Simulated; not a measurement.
Reactions of C2H5F3OSi, SMILES `C[SiH2]OC(F)(F)F`.

Gas-phase electronic energies from the program, PBE0-D4/def2-TZVP geometries. CBS: MP2 limit from def2 TZ/QZ plus the TZ coupled-cluster correction, frozen cores. DFT in def2-TZVPP. For Ga, Ge, Mg, Se outer-core shells are correlated without core-valence functions, which leaves a few kJ/mol of doubt a bond. Scalar relativity is left out up to krypton. Each species was taken in one conformer, which may not be the lowest.

```json
{"reaction": "`C[SiH2]OC(F)(F)F` + `[OH][Mg][SH]` → `FC(F)(F)O[SiH3]` + `C[O][Mg][SH]`", "CCSD(T)/CBS(def2) (eV)": "1.16"}
{"reaction": "`C[SiH2]OC(F)(F)F` + `[SH][GaH2]` → `C[SiH2][S][GaH2]` + `OC(F)(F)F`", "CCSD(T)/CBS(def2) (eV)": "?"}
{"reaction": "`C[SiH2]OC(F)(F)F` + `[GeH3][CH]1N=CO1` → `C[SiH2]C1N=CO1` + `FC(F)(F)[O][GeH3]`", "CCSD(T)/CBS(def2) (eV)": "0.53"}
{"reaction": "`C[SiH2]OC(F)(F)F` + `CC[SiH2][SeH]` → `C[SiH2][SiH2][SeH]` + `CCOC(F)(F)F`", "CCSD(T)/CBS(def2) (eV)": "1.63"}
{"reaction": "`C[SiH2]OC(F)(F)F` + `C[SiH](S)Cl` → `C[SiH2]S[SiH](C)Cl` + `OC(F)(F)F`", "CCSD(T)/CBS(def2) (eV)": "?"}
{"reaction": "`C[SiH2]OC(F)(F)F` + `[CH3][AlH][OH]` → `C[SiH2][Al]([CH3])[OH]` + `OC(F)(F)F`", "CCSD(T)/CBS(def2) (eV)": "?"}
{"reaction": "`C[SiH2]OC(F)(F)F` + `CC(O)(F)F` → `COC(C)(F)F` + `FC(F)(F)O[SiH3]`", "CCSD(T)/CBS(def2) (eV)": "1.16"}
{"reaction": "`C[SiH2]OC(F)(F)F` + `[SiH3]C1CC1` → `C[SiH2]C1CC1` + `FC(F)(F)O[SiH3]`", "CCSD(T)/CBS(def2) (eV)": "0.10"}
{"reaction": "`C[SiH2]OC(F)(F)F` + `[CH3][Zn][NH2]` → `C[CH2][Zn][NH2]` + `FC(F)(F)O[SiH3]`", "CCSD(T)/CBS(def2) (eV)": "0.75"}
{"reaction": "`C[SiH2]OC(F)(F)F` + `[CH3][AlH][OH]` → `[CH3][AlH][O][SiH2]C` + `OC(F)(F)F`", "CCSD(T)/CBS(def2) (eV)": "-0.19"}
```

**Question.** Fill in the missing values. (Best estimate.)

**Answer.** Computed: `C[SiH2]OC(F)(F)F` + `[SH][GaH2]` → `C[SiH2][S][GaH2]` + `OC(F)(F)F`: +0.29 eV; `C[SiH2]OC(F)(F)F` + `C[SiH](S)Cl` → `C[SiH2]S[SiH](C)Cl` + `OC(F)(F)F`: +0.24 eV; `C[SiH2]OC(F)(F)F` + `[CH3][AlH][OH]` → `C[SiH2][Al]([CH3])[OH]` + `OC(F)(F)F`: +1.00 eV.

Largest T1 diagnostic: 0.014, for `C[SiH2]C1N=CO1`.

Wall-clock times of runs on species here (5 to 15 atoms): PBE0-D4/def2-TZVPP single point (24 runs), 1 to 9.5 s each on 2 to 4 threads, plus one NVIDIA H100 GPU for 3 of the runs; PBE0-D4/def2-TZVP vibrational analysis (16 runs), 24 s to 9.8 min each on 2 to 4 threads, plus one NVIDIA H100 GPU for 2 of the runs. They ran on various AMD EPYC, Arm Neoverse and Intel Xeon processors (where recorded). Some hosts and some GPUs were shared, and the program was a development build.
